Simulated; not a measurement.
Reactions of `BB[SiH2]C`.

Isolated molecules relaxed with PBE0-D4/def2-TZVP; ΔE leaves out vibrations. CCSD(T)/CBS adds triple-zeta CCSD(T) − MP2 to the extrapolated MP2 energy (def2 sets, frozen cores). This one scheme is used for every species. DFT in def2-TZVPP. For Se outer-core shells are correlated without core-valence functions, which leaves a few kJ/mol of doubt a bond. Scalar relativity is left out up to krypton. One conformer a species, not always the lowest.

```json
{"reaction": "`BB[SiH2]C` + `CO[SiH2]N` → `BN[SiH2]OC` + `B[SiH2]C`", "PBE-D4 (eV)": "-1.03", "CCSD(T)/CBS(def2) (eV)": "-1.23"}
{"reaction": "`BB[SiH2]C` + `[OH][Al]([OH])[F]` → `B[O][Al]([OH])[F]` + `B[SiH2]C`", "PBE-D4 (eV)": "-1.04", "CCSD(T)/CBS(def2) (eV)": "-1.28"}
{"reaction": "`BB[SiH2]C` + `CC(=O)O` → `BOC(C)=O` + `B[SiH2]C`", "PBE-D4 (eV)": "-0.71", "CCSD(T)/CBS(def2) (eV)": "-0.98"}
{"reaction": "`BB[SiH2]C` + `B[SeH]` → `BBB[SeH]` + `C[SiH3]`", "PBE-D4 (eV)": "-0.16", "CCSD(T)/CBS(def2) (eV)": "-0.16"}
{"reaction": "`BB[SiH2]C` + `OCO` → `C[SiH2]OCO` + `BB`", "PBE-D4 (eV)": "-0.73", "CCSD(T)/CBS(def2) (eV)": "-1.00"}
```

Largest T1 diagnostic: 0.015, for `BOC(C)=O`.

Wall times of runs on species here (5 to 13 atoms): PBE-D4/def2-TZVPP single point (14 runs), 0.75 to 4 s each; PBE0-D4/def2-TZVP vibrational analysis (10 runs), 17 s to 3.5 min each. They ran on 2 to 4 threads of various AMD EPYC and Arm Neoverse processors (where recorded). Some hosts were shared with other jobs. The program was a development build.
